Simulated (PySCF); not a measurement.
PySCF input file for CH7NOSi, SMILES N[Si@@H](C)O, PBE/def2-TZVP. Geometry optimised at B3LYP-D3(BJ)/def2-SVP. The structure was generated by enumeration; whether it is a known compound was not checked. One conformer was computed; it need not be the lowest.

```python
import numpy as np
from pyscf import gto, scf, dft, lo
from pyscf.data import radii
from pyscf.prop.polarizability import rks as pol

mol = gto.M(
    atom='''
    C    -1.55836886   -0.71701953   -0.31577935
    Si    0.02751240    0.28238913   -0.24184917
    N     1.33208422   -0.85364921   -0.34827752
    O     0.18008802    1.17651290    1.16415823
    H    -1.57188911   -1.50857415    0.45179677
    H    -1.68208831   -1.19682865   -1.30124457
    H    -2.43155359   -0.06655807   -0.14828357
    H     0.01751438    1.33662519   -1.29391649
    H     2.29023368   -0.54566446   -0.48391078
    H     1.18208831   -1.76521750   -0.76864443
    H     0.39544043    0.65832836    1.94944432
    ''',
    basis='def2-TZVP',
    charge=0,
    spin=0,
    max_memory=1600,
    verbose=4,
)
mf = dft.RKS(mol, xc='pbe').density_fit(auxbasis='def2-universal-jkfit')
mf.grids.level = 3
mf.conv_tol = 1e-10
mf.max_cycle = 100
mf.kernel()
mf.analyze()

# [left out here: the lines that compute and print the populations, bond orders and multipoles]
```

It prints:

```
PySCF version 2.14.0

[INPUT] verbose = 4
[INPUT] num. atoms = 11
[INPUT] num. electrons = 42
[INPUT] charge = 0
[INPUT] spin (= nelec alpha-beta = 2S) = 0
[INPUT] symmetry False subgroup None
[INPUT] Mole.unit = angstrom
[INPUT] Symbol           X                Y                Z      unit          X                Y                Z       unit  Magmom
[INPUT]  1 C     -1.558368860000  -0.717019530000  -0.315779350000 AA   -2.944890346451  -1.354970537664  -0.596736487293 Bohr   0.0
[INPUT]  2 Si     0.027512400000   0.282389130000  -0.241849170000 AA    0.051990901029   0.533638116254  -0.457028694753 Bohr   0.0
[INPUT]  3 N      1.332084220000  -0.853649210000  -0.348277520000 AA    2.517274350655  -1.613163213351  -0.658149128143 Bohr   0.0
[INPUT]  4 O      0.180088020000   1.176512900000   1.164158230000 AA    0.340317036115   2.223287163018   2.199940220358 Bohr   0.0
[INPUT]  5 H     -1.571889110000  -1.508574150000   0.451796770000 AA   -2.970439916086  -2.850791982099   0.853772159263 Bohr   0.0
[INPUT]  6 H     -1.682088310000  -1.196828650000  -1.301244570000 AA   -3.178686223232  -2.261678366533  -2.458995858377 Bohr   0.0
[INPUT]  7 H     -2.431553590000  -0.066558070000  -0.148283570000 AA   -4.594970342303  -0.125776523680  -0.280215336073 Bohr   0.0
[INPUT]  8 H      0.017514380000   1.336625190000  -1.293916490000 AA    0.033097381442   2.525855540295  -2.445147794159 Bohr   0.0
[INPUT]  9 H      2.290233680000  -0.545664460000  -0.483910780000 AA    4.327914416455  -1.031156385309  -0.914458842925 Bohr   0.0
[INPUT] 10 H      1.182088310000  -1.765217500000  -0.768644430000 AA    2.233823160950  -3.335777625289  -1.452527459872 Bohr   0.0
[INPUT] 11 H      0.395440430000   0.658328360000   1.949444320000 AA    0.747274111280   1.244060300434   3.683915859889 Bohr   0.0

nuclear repulsion = 181.220755444193
number of shells = 74
number of NR pGTOs = 257
number of NR cGTOs = 172
basis = def2-TZVP
ecp = {}


[settings echo left out]
init E= -461.637194604433
  HOMO = -0.31248345363106  LUMO = -0.037072143843776  gap/eV = 7.49432
cycle= 1 E= -461.392147797631  delta_E= 0.245  |g|= 1.04  |ddm|= 2.34
  HOMO = -0.0663000284498354  LUMO = 0.0343953130296756  gap/eV = 2.74006
cycle= 2 E= -460.684612600698  delta_E= 0.708  |g|= 2.09  |ddm|= 4.15
  HOMO = -0.212410406595689  LUMO = -0.00553100694613279  gap/eV = 5.62948
cycle= 3 E= -461.584106472164  delta_E= -0.899  |g|= 0.282  |ddm|= 3.76
  HOMO = -0.230942233611322  LUMO = -0.00299392651699813  gap/eV = 6.20279
cycle= 4 E= -461.598526148648  delta_E= -0.0144  |g|= 0.123  |ddm|= 0.271
  HOMO = -0.218119640814075  LUMO = 0.00105535442939844  gap/eV = 5.96406
cycle= 5 E= -461.60150261599  delta_E= -0.00298  |g|= 0.0335  |ddm|= 0.0945
  HOMO = -0.221683901938827  LUMO = 0.000123292455310376  gap/eV = 6.03568
cycle= 6 E= -461.601738827795  delta_E= -0.000236  |g|= 0.0127  |ddm|= 0.0319
  HOMO = -0.220715044771473  LUMO = 7.31627091599456e-05  gap/eV = 6.00795
cycle= 7 E= -461.601774421091  delta_E= -3.56e-05  |g|= 0.00224  |ddm|= 0.00998
  HOMO = -0.220744798390888  LUMO = 8.93668995770597e-05  gap/eV = 6.00920
cycle= 8 E= -461.601775624952  delta_E= -1.2e-06  |g|= 0.00042  |ddm|= 0.00231
  HOMO = -0.220746384584525  LUMO = 8.15850428470904e-05  gap/eV = 6.00904
cycle= 9 E= -461.601775671359  delta_E= -4.64e-08  |g|= 6.93e-05  |ddm|= 0.000425
  HOMO = -0.220756058218563  LUMO = 7.91317857273332e-05  gap/eV = 6.00923
cycle= 10 E= -461.601775672614  delta_E= -1.25e-09  |g|= 1.49e-05  |ddm|= 8.2e-05
  HOMO = -0.220754649033334  LUMO = 7.95237712139206e-05  gap/eV = 6.00920
cycle= 11 E= -461.601775672665  delta_E= -5.16e-11  |g|= 6.61e-06  |ddm|= 1.95e-05
  HOMO = -0.220754484210294  LUMO = 7.9419524162841e-05  gap/eV = 6.00920
Extra cycle  E= -461.601775672657  delta_E= 8.75e-12  |g|= 9.4e-06  |ddm|= 1.59e-05
converged SCF energy = -461.601775672657
**** SCF Summaries ****
Total Energy =                        -461.601775672656572
Nuclear Repulsion Energy =             181.220755444192946
One-electron Energy =                 -995.920550864939855
Two-electron Energy =                  353.098019748090337
Two-electron Coulomb Energy =          397.280718741040630
DFT Exchange-Correlation Energy =      -44.182698992950286
HOMO-LUMO gap [eV] =                     6.009196600821824
**** MO energy ****
MO #1   energy= -65.4055383996289  occ= 2
MO #2   energy= -18.7374372005737  occ= 2
MO #3   energy= -13.961512273707   occ= 2
MO #4   energy= -9.86472377240838  occ= 2
MO #5   energy= -5.04798440146762  occ= 2
MO #6   energy= -3.45917323062061  occ= 2
MO #7   energy= -3.4579989303413   occ= 2
MO #8   energy= -3.45718424221356  occ= 2
MO #9   energy= -0.900486680724093 occ= 2
MO #10  energy= -0.765946534229016 occ= 2
MO #11  energy= -0.625855809184401 occ= 2
MO #12  energy= -0.486899771179971 occ= 2
MO #13  energy= -0.439080821909733 occ= 2
MO #14  energy= -0.416688680769688 occ= 2
MO #15  energy= -0.365076507771547 occ= 2
[...]
MO #172 energy= 43.0848229417463   occ= 0
 ** Mulliken pop on meta-lowdin orthogonal AOs  **
 ** Mulliken pop  **
pop of  0 C 1s            1.99985
pop of  0 C 2s            1.09344
pop of  0 C 3s            0.00181
pop of  0 C 4s            0.00325
pop of  0 C 5s            0.00029
pop of  0 C 2px           1.22153
pop of  0 C 2py           1.16508
pop of  0 C 2pz           1.13281
pop of  0 C 3px           0.00189
pop of  0 C 3py           0.00112
pop of  0 C 3pz           0.00235
pop of  0 C 4px           0.00045
pop of  0 C 4py           0.00036
pop of  0 C 4pz           0.00022
pop of  0 C 3dxy          0.00101
pop of  0 C 3dyz          0.00098
pop of  0 C 3dz^2         0.00100
pop of  0 C 3dxz          0.00033
pop of  0 C 3dx2-y2       0.00040
pop of  0 C 4dxy          0.00023
pop of  0 C 4dyz          0.00049
pop of  0 C 4dz^2         0.00012
pop of  0 C 4dxz          0.00030
pop of  0 C 4dx2-y2       0.00031
pop of  0 C 4f-3          0.00081
pop of  0 C 4f-2          0.00009
pop of  0 C 4f-1          0.00104
pop of  0 C 4f+0          0.00022
pop of  0 C 4f+1          0.00007
pop of  0 C 4f+2          0.00007
pop of  0 C 4f+3          0.00004
pop of  1 Si 1s           1.99998
pop of  1 Si 2s           1.99957
pop of  1 Si 3s           0.94151
pop of  1 Si 4s           0.00414
pop of  1 Si 5s           0.00038
pop of  1 Si 2px          1.99980
pop of  1 Si 2py          1.99979
pop of  1 Si 2pz          1.99979
pop of  1 Si 3px          0.62749
pop of  1 Si 3py          0.65617
pop of  1 Si 3pz          0.63454
pop of  1 Si 4px          0.00802
pop of  1 Si 4py          0.01130
pop of  1 Si 4pz          0.00964
pop of  1 Si 5px          0.00132
pop of  1 Si 5py          0.00135
pop of  1 Si 5pz          0.00132
pop of  1 Si 6px          0.00019
pop of  1 Si 6py          0.00019
pop of  1 Si 6pz          0.00016
pop of  1 Si 3dxy         0.00988
pop of  1 Si 3dyz         0.01523
pop of  1 Si 3dz^2        0.01044
pop of  1 Si 3dxz         0.01516
pop of  1 Si 3dx2-y2      0.00374
pop of  1 Si 4dxy         0.00299
pop of  1 Si 4dyz         0.00371
pop of  1 Si 4dz^2        0.00149
pop of  1 Si 4dxz         0.00090
pop of  1 Si 4dx2-y2      0.00227
pop of  1 Si 4f-3         0.00060
pop of  1 Si 4f-2         0.00060
pop of  1 Si 4f-1         0.00082
pop of  1 Si 4f+0         0.00067
pop of  1 Si 4f+1         0.00018
pop of  1 Si 4f+2         0.00061
pop of  1 Si 4f+3         0.00016
pop of  2 N 1s            1.99989
pop of  2 N 2s            1.34166
pop of  2 N 3s            0.00273
pop of  2 N 4s            0.00209
pop of  2 N 5s            0.00016
pop of  2 N 2px           1.29769
pop of  2 N 2py           1.32125
pop of  2 N 2pz           1.72862
pop of  2 N 3px           0.00168
pop of  2 N 3py           0.00388
pop of  2 N 3pz           0.02560
pop of  2 N 4px           0.00069
pop of  2 N 4py           0.00089
pop of  2 N 4pz           0.00114
pop of  2 N 3dxy          0.00125
pop of  2 N 3dyz          0.00158
pop of  2 N 3dz^2         0.00241
pop of  2 N 3dxz          0.00062
pop of  2 N 3dx2-y2       0.00040
pop of  2 N 4dxy          0.00013
pop of  2 N 4dyz          0.00013
pop of  2 N 4dz^2         0.00027
pop of  2 N 4dxz          0.00012
pop of  2 N 4dx2-y2       0.00026
pop of  2 N 4f-3          0.00054
pop of  2 N 4f-2          0.00008
pop of  2 N 4f-1          0.00029
pop of  2 N 4f+0          0.00044
pop of  2 N 4f+1          0.00031
pop of  2 N 4f+2          0.00015
pop of  2 N 4f+3          0.00025
pop of  3 O 1s            1.99993
pop of  3 O 2s            1.64966
pop of  3 O 3s            0.00335
pop of  3 O 4s            0.00119
pop of  3 O 5s            0.00013
pop of  3 O 2px           1.85276
pop of  3 O 2py           1.74566
pop of  3 O 2pz           1.45405
pop of  3 O 3px           0.00663
pop of  3 O 3py           0.00385
pop of  3 O 3pz           0.00423
pop of  3 O 4px           0.00017
pop of  3 O 4py           0.00081
pop of  3 O 4pz           0.00070
pop of  3 O 3dxy          0.00240
pop of  3 O 3dyz          0.00455
pop of  3 O 3dz^2         0.00117
pop of  3 O 3dxz          0.00042
pop of  3 O 3dx2-y2       0.00302
pop of  3 O 4dxy          0.00025
pop of  3 O 4dyz          0.00037
pop of  3 O 4dz^2         0.00019
pop of  3 O 4dxz          0.00009
pop of  3 O 4dx2-y2       0.00037
pop of  3 O 4f-3          0.00004
pop of  3 O 4f-2          0.00009
pop of  3 O 4f-1          0.00048
pop of  3 O 4f+0          0.00017
pop of  3 O 4f+1          0.00020
pop of  3 O 4f+2          0.00007
pop of  3 O 4f+3          0.00004
pop of  4 H 1s            0.86566
pop of  4 H 2s            0.00386
pop of  4 H 3s            0.00229
pop of  4 H 2px           0.00013
pop of  4 H 2py           0.00029
pop of  4 H 2pz           0.00027
pop of  5 H 1s            0.86218
pop of  5 H 2s            0.00325
pop of  5 H 3s            0.00223
pop of  5 H 2px           0.00015
pop of  5 H 2py           0.00014
pop of  5 H 2pz           0.00044
pop of  6 H 1s            0.85572
pop of  6 H 2s            0.00366
pop of  6 H 3s            0.00234
pop of  6 H 2px           0.00039
pop of  6 H 2py           0.00023
pop of  6 H 2pz           0.00005
pop of  7 H 1s            1.12896
pop of  7 H 2s            0.00340
pop of  7 H 3s            0.00167
pop of  7 H 2px           0.00019
pop of  7 H 2py           0.00229
pop of  7 H 2pz           0.00211
pop of  8 H 1s            0.75302
pop of  8 H 2s            0.00507
pop of  8 H 3s            0.00393
pop of  8 H 2px           0.00053
pop of  8 H 2py           0.00032
pop of  8 H 2pz           0.00148
pop of  9 H 1s            0.75158
pop of  9 H 2s            0.00469
pop of  9 H 3s            0.00391
pop of  9 H 2px           0.00019
pop of  9 H 2py           0.00066
pop of  9 H 2pz           0.00160
pop of  10 H 1s           0.64248
pop of  10 H 2s           0.00666
pop of  10 H 3s           0.00592
pop of  10 H 2px          0.00167
pop of  10 H 2py          0.00141
pop of  10 H 2pz          0.00070
 [note: PySCF takes these on meta-Lowdin orbitals]
 ** Mulliken atomic charges  **
charge of    0C =     -0.63196
charge of    1Si =      1.03390
charge of    2N =     -0.73719
charge of    3O =     -0.73703
charge of    4H =      0.12750
charge of    5H =      0.13160
charge of    6H =      0.13762
charge of    7H =     -0.13862
charge of    8H =      0.23564
charge of    9H =      0.23738
charge of   10H =      0.34116
Dipole moment(X, Y, Z, Debye):  0.61303, -2.07578, -0.16965
Mulliken charges [-0.4906  0.4832 -0.5858 -0.4907  0.1266  0.1266  0.1394 -0.0672  0.2273
  0.2262  0.3051] spin [0. 0. 0. 0. 0. 0. 0. 0. 0. 0. 0.]
lowdin charges [-0.4601 -0.0025 -0.2558 -0.117   0.129   0.1308  0.1343 -0.0408  0.1543
  0.157   0.1708] spin [0. 0. 0. 0. 0. 0. 0. 0. 0. 0. 0.]
meta_lowdin charges [-0.632   1.0339 -0.7372 -0.737   0.1275  0.1316  0.1376 -0.1386  0.2356
  0.2374  0.3412] spin [0. 0. 0. 0. 0. 0. 0. 0. 0. 0. 0.]
IAO charges [-0.7678  1.2054 -0.8609 -0.7833  0.1559  0.1595  0.1663 -0.1718  0.2686
  0.2701  0.3581] spin [0. 0. 0. 0. 0. 0. 0. 0. 0. 0. 0.]
bond order C1-Si2: Mayer 0.973, Wiberg (Lowdin) 1.203
bond order Si2-N3: Mayer 1.162, Wiberg (Lowdin) 1.526
bond order Si2-O4: Mayer 1.228, Wiberg (Lowdin) 1.659
bond order C1-H5: Mayer 0.944, Wiberg (Lowdin) 0.903
bond order C1-H6: Mayer 0.939, Wiberg (Lowdin) 0.901
bond order C1-H7: Mayer 0.949, Wiberg (Lowdin) 0.900
bond order Si2-H8: Mayer 0.923, Wiberg (Lowdin) 0.895
bond order N3-H9: Mayer 0.922, Wiberg (Lowdin) 0.959
bond order N3-H10: Mayer 0.918, Wiberg (Lowdin) 0.955
bond order Si2-H11: Mayer 0.031, Wiberg (Lowdin) 0.110
bond order O4-H11: Mayer 0.884, Wiberg (Lowdin) 1.021
dipole / D [ 0.613  -2.0758 -0.1697] traceless quadrupole (Buckingham) / D A [[ 2.8141 -0.9487 -0.8265]
 [-0.9487 -4.5405  0.5826]
 [-0.8265  0.5826  1.7264]]
ESP charges [-0.84    0.9795 -1.1257 -0.6988  0.2161  0.1958  0.2036 -0.1679  0.4047
  0.4091  0.4235]
Isotropic polarizability 50.7242627164
Polarizability anisotropy 5.06632262553
```

The run converged.
